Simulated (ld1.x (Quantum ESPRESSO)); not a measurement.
Building the PAW potential for magnesium (Mg) (PBE, non-relativistic).

```
Element                 : Mg (Z = 12)
Generator               : ld1.x (Quantum ESPRESSO) 7.5
Type                    : PAW
Functional              : PBE
Relativity              : non-relativistic
Frozen core             : [He]
Valence charge          : 10
Reference configuration : 2s2 2p6 3s1.5 3p0.5
Partial waves           : 2s (bound): rcut 0.95, rcutus 1.20 bohr; 3s (bound): rcut 0.95, rcutus 1.20 bohr; 2p (bound): rcut 1.40, rcutus 1.70 bohr; 3p (bound): rcut 1.40, rcutus 1.70 bohr
Local potential         : all-electron potential smoothed inside 1.15 bohr (lloc = -2)
Core correction         : a·sin(br)/r model core, default radius (ld1.x builds one for every PAW set, though the input has nlcc=.false.)
Augmentation charge     : BESSEL, radius 0.80 bohr
```

Results:

* Cutoffs needed: 50 Ry and 70 Ry (the cutoffs (Ry, on a coarse ladder) from which the occupation-weighted sum of valence levels, in a spherical-Bessel basis at the reference potential, stays within 10 and 1 mRy of its value at 400 Ry)
* Ghost test: no extra level below or beside the all-electron valence levels (s, p, d, f tested) (spherical-Bessel basis up to 400 Ry, 20 bohr box)
* Largest excitation error: -262 meV (all-electron minus pseudo) for 2s1 2p6 3s2 3p0, out of 7 test configurations
* Lowest eigenvalue of the overlap operator: 0.14 (s channel)

Generation and tests took about 0.9 s on one core of a shared server CPU.
